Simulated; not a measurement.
C8H16 can be A, `C=CCCCCCC`, or B, `C[C@@H]1CCC[C@@H](C)C1`.

Gas-phase electronic energies from the program, PBE0-D4/def2-TZVP geometries. CCSD(T)/CBS is the MP2 limit (def2-TZVPP, def2-QZVPP) plus CCSD(T) − MP2 in def2-TZVPP, frozen cores. DFT in def2-TZVPP. B3LYP here is the variant with VWN-RPA as its local correlation; programs differ in this. Each species was taken in one conformer, which may not be the lowest.

A:

Z-matrix (Å, degrees):
```
C
C 1 1.492
C 1 1.531 2 113.7
H 1 1.096 2 109.1 3 122.1
H 1 1.094 2 109.2 3 -121.9
C 2 1.326 1 124.8 3 114.3
H 2 1.089 1 116.6 3 -65.3
C 3 1.523 1 115.3 2 58.0
H 3 1.096 1 108.3 2 -179.6
H 3 1.095 1 108.5 2 -64.4
H 6 1.084 2 121.8 1 -179.6
H 6 1.086 2 121.3 1 0.7
C 8 1.520 3 114.5 1 59.6
H 8 1.096 3 109.8 1 -63.8
H 8 1.096 3 108.4 1 -178.7
C 13 1.520 8 113.1 3 175.7
H 13 1.098 8 109.4 3 53.7
H 13 1.096 8 110.1 3 -62.3
C 16 1.519 13 113.1 8 179.7
H 16 1.096 13 109.2 8 -58.0
H 16 1.096 13 109.1 8 57.4
H 19 1.094 16 111.1 13 59.7
H 19 1.094 16 111.1 13 -59.8
H 19 1.092 16 111.7 13 180.0
```

B:

Z-matrix (Å, degrees):
```
C
C 1 1.524
H 1 1.093 2 110.9
H 1 1.093 2 110.8 3 -119.7
H 1 1.092 2 112.4 3 120.2
C 2 1.529 1 112.3 3 177.2
C 2 1.529 1 112.2 3 -58.4
H 2 1.097 1 107.0 3 59.5
C 6 1.526 2 113.6 1 71.8
H 6 1.098 2 108.9 1 -167.7
H 6 1.096 2 109.9 1 -51.7
C 7 1.523 2 112.6 1 -72.3
H 7 1.095 2 109.9 1 51.1
H 7 1.097 2 108.7 1 167.3
C 9 1.525 6 110.0 2 54.7
C 9 1.519 6 111.1 2 178.7
H 9 1.098 6 108.4 2 -62.8
H 12 1.096 7 110.0 2 66.3
H 12 1.094 7 109.9 2 -177.2
H 15 1.095 9 109.9 6 -178.1
H 15 1.099 9 108.5 6 65.9
H 16 1.093 9 111.4 6 58.3
H 16 1.093 9 111.4 6 178.9
H 16 1.095 9 110.7 6 -61.4
```

(1) Which isomer does CCSD(T)/CBS put lower? Give the gap. (Best estimate.)

(2) Give E(B) − E(A) in kcal/mol with CCSD/def2-TZVPP, ωB97M-V, r2SCAN-D4, B2PLYP, B3LYP, PBE-D4, LDA (SPW92). (Estimate.)

Largest T1 diagnostic: 0.009.

Answers

(1) Computed: B, by 24.1 kcal/mol.

(2) Computed: CCSD/def2-TZVPP -24.1, ωB97M-V -24.8, r2SCAN-D4 -24.5, B2PLYP -20.7, B3LYP -17.1, PBE-D4 -23.8, LDA (SPW92) -31.5. None reverses the order clearly.

From r2SCAN to r2SCAN0 (25 % exact exchange), in def2-TZVPP and without D4, E(B) − E(A) moves by −2.0 kcal/mol. Leaving LDA and LC-ωPBE aside and taking each functional with its dispersion term where it has one, the values, not all of them listed here, spread over 9.8 kcal/mol, from PBE-QIDH to BLYP-D4. LDA lies −10.0 kcal/mol from PBE without D4.

Wall-clock times of runs on species here (24 atoms): LC-wPBE/def2-TZVPP single point (2 runs), 3.4 to 4 s each; BLYP-D4/def2-TZVPP single point (2 runs), 3 to 9.5 s each; wB97M-V/def2-TZVPP single point (2 runs), 4.9 to 8.6 s each; r2SCAN-D4/def2-TZVPP single point (2 runs), 3.9 to 10 s each; MP2/def2-QZVPP single point (2 runs), 7 to 13 s each; CCSD(T)/def2-TZVPP single point (2 runs), 26 to 39 s each. They ran on one NVIDIA H100 GPU, with 4 threads of AMD EPYC 7R13. The hosts and some GPUs were shared, so the times are rough. The program was a development build.
